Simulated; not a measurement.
Results of a calculation; reference values are marked as such.
All-electron atom: Pb IV in [Xe] 4f14 5d8 6s1 5f2 (not the ground configuration).

Code: a radial shooting solver on a logarithmic mesh with Libxc functionals. Model: Dirac Kohn-Sham, PBE, spin-unpolarised, spherical densities, finite nucleus; open shells are shared between the two j in proportion to 2j + 1; Fermi nuclear charge, rms radius 5.5012 fm.

Energy parts (eV):
part                       energy
total                  -569194.77
kinetic                 661876.64
electron-nucleus      -1436657.35
Hartree                 216156.14
exchange-correlation    -10570.20

Orbitals (lengths in bohr, moments of r in powers of bohr; r(max) is where P^2 peaks; r(90%) holds 90 % of the orbital's charge):
1s1/2: occ. 2; eigenvalue (eV) -87963.05; <r> 0.01606; <r^4> 3.540e-07; r(max) 0.009845; r(90%) 0.0294
2s1/2: occ. 2; eigenvalue (eV) -15758.10; <r> 0.06692; <r^4> 0.00005073; r(max) 0.05739; r(90%) 0.105
2p1/2: occ. 2; eigenvalue (eV) -15141.61; <r> 0.05488; <r^4> 0.00002987; r(max) 0.04198; r(90%) 0.0918
2p3/2: occ. 4; eigenvalue (eV) -12952.31; <r> 0.06379; <r^4> 0.00004820; r(max) 0.04970; r(90%) 0.104
3s1/2: occ. 2; eigenvalue (eV) -3816.463; <r> 0.1740; <r^4> 0.001831; r(max) 0.1615; r(90%) 0.256
3p1/2: occ. 2; eigenvalue (eV) -3536.672; <r> 0.1644; <r^4> 0.001585; r(max) 0.1504; r(90%) 0.248
3p3/2: occ. 4; eigenvalue (eV) -3048.179; <r> 0.1807; <r^4> 0.002253; r(max) 0.1660; r(90%) 0.270
3d3/2: occ. 4; eigenvalue (eV) -2585.774; <r> 0.1570; <r^4> 0.001476; r(max) 0.1289; r(90%) 0.244
3d5/2: occ. 6; eigenvalue (eV) -2481.798; <r> 0.1619; <r^4> 0.001640; r(max) 0.1331; r(90%) 0.251
4s1/2: occ. 2; eigenvalue (eV) -898.5363; <r> 0.3841; <r^4> 0.04009; r(max) 0.3628; r(90%) 0.551
4p1/2: occ. 2; eigenvalue (eV) -777.1211; <r> 0.3853; <r^4> 0.04225; r(max) 0.3603; r(90%) 0.559
4p3/2: occ. 4; eigenvalue (eV) -657.5239; <r> 0.4197; <r^4> 0.05912; r(max) 0.3919; r(90%) 0.608
4d3/2: occ. 4; eigenvalue (eV) -459.1264; <r> 0.4244; <r^4> 0.06819; r(max) 0.3831; r(90%) 0.632
4d5/2: occ. 6; eigenvalue (eV) -436.7928; <r> 0.4355; <r^4> 0.07533; r(max) 0.3927; r(90%) 0.648
4f5/2: occ. 6; eigenvalue (eV) -179.9255; <r> 0.4500; <r^4> 0.1142; r(max) 0.3476; r(90%) 0.714
4f7/2: occ. 8; eigenvalue (eV) -174.8826; <r> 0.4563; <r^4> 0.1207; r(max) 0.3520; r(90%) 0.724
5s1/2: occ. 2; eigenvalue (eV) -187.0152; <r> 0.8495; <r^4> 0.9330; r(max) 0.7885; r(90%) 1.21
5p1/2: occ. 2; eigenvalue (eV) -145.2024; <r> 0.9041; <r^4> 1.239; r(max) 0.8256; r(90%) 1.30
5p3/2: occ. 4; eigenvalue (eV) -122.2698; <r> 0.9900; <r^4> 1.785; r(max) 0.9007; r(90%) 1.42
5d3/2: occ. 3.2; eigenvalue (eV) -63.1648; <r> 1.201; <r^4> 4.344; r(max) 1.034; r(90%) 1.78
5d5/2: occ. 4.8; eigenvalue (eV) -60.2248; <r> 1.237; <r^4> 4.888; r(max) 1.063; r(90%) 1.84
5f5/2: occ. 0.857143; eigenvalue (eV) -14.3527; <r> 2.916; <r^4> 181.9; r(max) 2.337; r(90%) 4.61
5f7/2: occ. 1.14286; eigenvalue (eV) -14.2672; <r> 2.946; <r^4> 188.0; r(max) 2.372; r(90%) 4.65
6s1/2: occ. 1; eigenvalue (eV) -44.4120; <r> 1.981; <r^4> 27.43; r(max) 1.805; r(90%) 2.82

The highest occupied level is 5f7/2 at -14.267 eV. Summed over all electrons, <r^2> = 54.02 bohr^2, which gives a Langevin (diamagnetic) susceptibility term of -42.8 x 10^-6 cm^3/mol. The density falls to 0.001 e/bohr^3 at r = 4.45 bohr. The electron density at the nucleus is 2.736e+06 e/bohr^3.

Timing: the run behind this took 0.2 s (wall time) on one thread (processor not recorded).
